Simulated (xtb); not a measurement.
xtb was given this input:
```
$ xtb mol.xyz --gfn 0 --alpb acetone --json

# file mol.xyz
6

Si    -0.28890628     0.94648061     0.77145085
H      0.38260808     2.12232723     0.12965429
Si     0.20732861    -0.80767768    -0.59742707
H      0.99631510    -0.86130348    -1.84096251
H     -1.09168725    -1.38838644    -0.98924045
H      0.85485143    -1.81587820     0.26421584
```

**Question.** What does this run give for the partial charges in atom order, HOMO-LUMO gap, total energy?

**Answer.** 
```json
{
 "partial_charges_in_atom_order": "Si1 0.28, H2 -0.17, Si3 0.37, H4 -0.15, H5 -0.16, H6 -0.16",
 "HOMO-LUMO gap": "0.69 eV",
 "total_energy": "-5.7771 Eh"
}
```
